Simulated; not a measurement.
Relaxation path of AlF2Cl (start shape: T-shaped, trans Cl/F). Calculation: B3LYP (VWN5)/def2-TZVP, restricted.

```xyz
4

Al    -0.4669     0.0000    -0.1180
Cl    -0.4669     0.0000     2.2218
F     -0.4669     0.0000    -1.9857
F      1.4008     0.0000    -0.1180
```
Charge 0, spin multiplicity 1.

Energy above the end point at the optimiser's evaluations (trial steps that it rejected included):

```
evaluation | kcal/mol
        1 | ############################## 68.17
        2 | ############## 31.35
        3 | #### 8.64
        4 | # 1.47
        5 |  0.13
        6 |  0.04
        7 |  0.00
        8 |  0.00
```

Distances along the way (Å):

```json
[
 {"evaluation": "1", "Al1–Cl2": "2.34", "Al1–F3": "1.87", "Al1–F4": "1.87"},
 {"evaluation": "2", "Al1–Cl2": "2.21", "Al1–F3": "1.81", "Al1–F4": "1.76"},
 {"evaluation": "3", "Al1–Cl2": "2.10", "Al1–F3": "1.67", "Al1–F4": "1.61"},
 {"evaluation": "5", "Al1–Cl2": "2.06", "Al1–F3": "1.64", "Al1–F4": "1.64"},
 {"evaluation": "6", "Al1–Cl2": "2.08", "Al1–F3": "1.63", "Al1–F4": "1.63"},
 {"evaluation": "8", "Al1–Cl2": "2.07", "Al1–F3": "1.64", "Al1–F4": "1.64"}
]
```

Outcome: the intended bonds are there, in a shape that is trigonal planar; minimum (C2v).
